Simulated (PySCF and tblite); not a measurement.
Conformers and averaged properties: C6H13N, numbered as in [CH3:1][N:2]1[CH2:3][CH2:4][CH2:5][CH2:6][CH2:7]1

Search: ETKDG and KDG, MMFF94s, GFN2-xTB, 90 starts; geometries at PBE0-D3(BJ)/def2-SVP. Free energies are PBE0-D3(BJ)/def2-TZVP single points with GFN2-xTB rigid-rotor and vibrational terms (modes under about 100 cm⁻¹ blended into free rotors). Symmetry numbers and mirror images are counted. Conformers within 4 kcal/mol (GFN2-xTB free energy) were kept, 5 at most. GIAO shieldings: PBE0/pcSseg-1. Shifts are against TMS (¹H), TMS (¹³C), NH3 (¹⁵N) at the same level. (PySCF 2.14, tblite 0.8.)

The 6-ring runs over atoms 2–3–4–5–6–7.

```json
{"conformer": "1", "shape": "6-ring chair (all substituents equatorial)", "symmetry": "Cs", "E(GFN2) kcal/mol": "0.00", "E(DFT) kcal/mol": "0.00", "G(298.15 K) kcal/mol": "0.00", "weight %": "99.8", "dipole D": "0.34"}
{"conformer": "2", "shape": "6-ring chair (C1 axial)", "symmetry": "Cs", "E(GFN2) kcal/mol": "0.47", "E(DFT) kcal/mol": "3.36", "G(298.15 K) kcal/mol": "3.73", "weight %": "0.2", "dipole D": "0.72"}
```

Weights (%) against temperature:

```json
{"T (K)": "250", "1": "99.9", "2": "0.1", "S(mix) cal/mol/K": "0.01"}
{"T (K)": "273.15", "1": "99.9", "2": "0.1", "S(mix) cal/mol/K": "0.02"}
{"T (K)": "298.15", "1": "99.8", "2": "0.2", "S(mix) cal/mol/K": "0.03"}
{"T (K)": "323.15", "1": "99.7", "2": "0.3", "S(mix) cal/mol/K": "0.04"}
{"T (K)": "373.15", "1": "99.4", "2": "0.6", "S(mix) cal/mol/K": "0.08"}
```

Averaged shifts at 298.15 K. ¹H: 2.11 (H1, 3H), 2.01 (H3/H7, 4H), 1.41 (H4/H6, 4H), 1.22 (H5, 2H) ppm. ¹³C: 56.0 (C3/C7), 47.2 (C1), 28.2 (C4/C6), 26.3 (C5) ppm. ¹⁵N: 53.8 (N2) ppm.

Coordinates of conformer 1 (Å):

```xyz
20

C     2.278   -0.191    0.697
N     0.847   -0.102    0.606
C     0.267   -1.206   -0.128
C    -1.252   -1.173   -0.068
C    -1.785    0.163   -0.569
C    -1.114    1.306    0.180
C     0.400    1.182    0.111
H     2.572   -1.148    1.155
H     2.670    0.620    1.331
H     2.789   -0.120   -0.293
H     0.593   -1.194   -1.198
H     0.644   -2.148    0.302
H    -1.664   -2.009   -0.657
H    -1.565   -1.327    0.979
H    -2.881    0.213   -0.462
H    -1.569    0.259   -1.649
H    -1.425    2.282   -0.226
H    -1.419    1.283    1.240
H     0.874    1.973    0.715
H     0.735    1.347   -0.943
```

Coordinates of conformer 2 (Å):

```xyz
20

C    -2.027   -0.219   -0.395
N    -1.063    0.013    0.650
C    -0.345    1.268    0.540
C     0.759    1.258   -0.519
C     1.718    0.097   -0.271
C     0.955   -1.220   -0.151
C    -0.158   -1.094    0.892
H    -1.607   -0.339   -1.417
H    -2.741    0.619   -0.433
H    -2.603   -1.132   -0.171
H    -1.069    2.076    0.346
H     0.111    1.485    1.525
H     0.310    1.158   -1.524
H     1.297    2.220   -0.513
H     2.267    0.280    0.672
H     2.479    0.039   -1.066
H     0.518   -1.485   -1.130
H     1.634   -2.045    0.120
H     0.304   -0.944    1.886
H    -0.745   -2.025    0.956
```

Unscaled ¹⁵N shifts at such levels can be off by tens of ppm; differences between conformers or isomers are more reliable. Shifts are unscaled: against experiment ¹³C can be off by 15 ppm or more and ¹H by 0.8 ppm.

Search and properties took 65 s on 1 thread of AMD EPYC 9R45 96-Core, on a host shared with other jobs (rough), launched as `OMP_NUM_THREADS=1 python ens_run.py task.json out`.


¹⁵N shifts are against a computed isolated NH3 molecule, about 20 ppm from the liquid.